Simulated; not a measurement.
## One elementary step

Start structure (Si2H5Cl3O, singlet), relaxed at PBE0-D4/def2-TZVP:

```
11
angstrom
Si -0.0935 -1.4214 -1.6535
H 1.2450 -0.8323 -1.5736
Cl -0.2599 -2.4582 -3.3970
Cl -0.3987 -2.7289 -0.1176
Cl -1.5296 0.0155 -1.6238
H 0.6320 -0.5624 1.5509
O 0.7587 0.1832 0.9618
Si 0.0607 1.6219 1.3803
H 0.3160 2.5370 0.2454
H -1.4017 1.4752 1.6056
H 0.6711 2.1705 2.6216
```

The step: SiHCl₃ ([Cl][SiH]([Cl])[Cl]) + SiH₄O ([OH][SiH3]) → Si₂H₃Cl₃O ([SiH3][O][Si]([Cl])([Cl])[Cl]) + H₂; bonds formed: Si1–O7, H2–H6; bonds broken: Si1–H2, H6–O7. Computed with an electronic-structure code (basis: def2-TZVPP and def2-QZVPP); correlated methods freeze the cores. Extrapolation: Hartree–Fock as exp(−7.88 √X), correlation as X^−2.97. Energies below are by CCSD(T) at an estimated basis limit (MP2 extrapolated from triple and quadruple zeta, plus CCSD(T) − MP2 in triple zeta).

(1) What are the electronic barrier and the energy of the step, from the start structure to the end structure? (An estimate is asked for; the value comes from the calculation.)

The T1 diagnostic stays at or below 0.011.

Results:

(1) By the calculation: Barrier 148.6 kJ/mol; step energy -95.3 kJ/mol (downhill); reverse barrier, their difference, 243.9 kJ/mol. Barrier and step energy count from the start structure, the reverse barrier from the end structure.

The saddle point: One imaginary mode of 1284i cm⁻¹.
```csv
pair,start (Å),saddle (Å),end (Å)
Si1–O7,3.18,1.77,1.60
H2–H6,3.20,1.14,0.75
Si1–H2,1.46,1.66,4.17
H6–O7,0.96,1.13,2.81
```

Zero-point energy (harmonic, PBE0-D4): ZPE is 140.4 kJ/mol at the start and 132.9 kJ/mol at the saddle, so the barrier goes from 148.6 to 141.2 kJ/mol.

Labels in which every atom is bracketed show which atoms are joined, not bond orders.

For scale, one of the runs: CCSD(T)/def2-TZVPP, 311 basis functions, launched by `dft run in.yaml --threads 4 --pin off --events-out ev --progress --plain --max-ram 66560MiB --backend cuda --devices 0, --max-vram 37GiB`. Hardware: 4 CPU threads of an AMD EPYC 7R13 and a share of one NVIDIA H100, shared host. Wall time 14 s; peak host memory 0.84 GiB.
